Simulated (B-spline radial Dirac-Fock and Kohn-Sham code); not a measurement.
# Magnetic form factor of the 3d shell of Lr⁸²⁺

System: the Lr⁸²⁺ ion in the configuration 1s2 2s2 2p6 3s2 3p6 3d3.

Input of the calculation (task.json; shells as n, l, electrons):

```json
{"items": [{
  "Z": 103,
  "q": 82,
  "cfg": [[1, 0, 2], [2, 0, 2], [2, 1, 6], [3, 0, 2], [3, 1, 6], [3, 2, 3]],
  "A": 266,
  "rrms": 5.9465,
  "do": ["scatter"],
  "s": [0.0, 0.05, 0.1, 0.15, 0.2, 0.25, 0.3, 0.35, 0.4, 0.45, 0.5, 0.6, 0.7, 0.8, 0.9, 1.0, 1.1, 1.2, 1.4, 1.6, 1.8, 2.0, 2.5, 3.0, 3.5, 4.0, 5.0, 6.0],
  "pz": [0, 0.1, 0.2, 0.3, 0.4, 0.5, 0.6, 0.8, 1.0, 1.2, 1.4, 1.6, 1.8, 2.0, 2.5, 3.0, 4.0, 5.0, 7.0, 10.0, 15.0, 20.0, 30.0, 40.0, 60.0, 100.0],
  "hv_scatter": [1000, 8047.8, 10000, 20000, 30000, 100000, 500000, 1000000]
}]}
```

Run with: `python xray_run.py task.json out`

Level of theory: Dirac-Fock densities; a radial B-spline solver. ⟨j_K⟩ is the integral of the 3d radial density with the spherical Bessel function j_K(4πsr), s = sin θ/λ.

| s (Å⁻¹) | ⟨j0⟩ | ⟨j2⟩ | ⟨j4⟩ |
| --- | --- | --- | --- |
| 0 | 1.0000 | 0.0000 | 0.0000 |
| 0.05 | 0.9997 | 0.0001 | 0.0000 |
| 0.1 | 0.9989 | 0.0004 | 0.0000 |
| 0.15 | 0.9976 | 0.0010 | 0.0000 |
| 0.2 | 0.9957 | 0.0017 | 0.0000 |
| 0.25 | 0.9934 | 0.0027 | 0.0000 |
| 0.3 | 0.9905 | 0.0038 | 0.0000 |
| 0.35 | 0.9870 | 0.0052 | 0.0000 |
| 0.4 | 0.9831 | 0.0067 | 0.0000 |
| 0.45 | 0.9787 | 0.0085 | 0.0000 |
| 0.5 | 0.9737 | 0.0105 | 0.0000 |
| 0.6 | 0.9624 | 0.0149 | 0.0001 |
| 0.7 | 0.9492 | 0.0201 | 0.0002 |
| 0.8 | 0.9341 | 0.0260 | 0.0003 |
| 0.9 | 0.9173 | 0.0325 | 0.0004 |
| 1 | 0.8990 | 0.0395 | 0.0007 |
| 1.1 | 0.8791 | 0.0470 | 0.0010 |
| 1.2 | 0.8578 | 0.0550 | 0.0013 |
| 1.4 | 0.8115 | 0.0720 | 0.0024 |
| 1.6 | 0.7612 | 0.0900 | 0.0039 |

Radial moments of the shell: ⟨r²⟩ = 0.01445, ⟨r⁴⟩ = 0.0003487, ⟨r⁶⟩ = 1.263e-05 in powers of bohr.
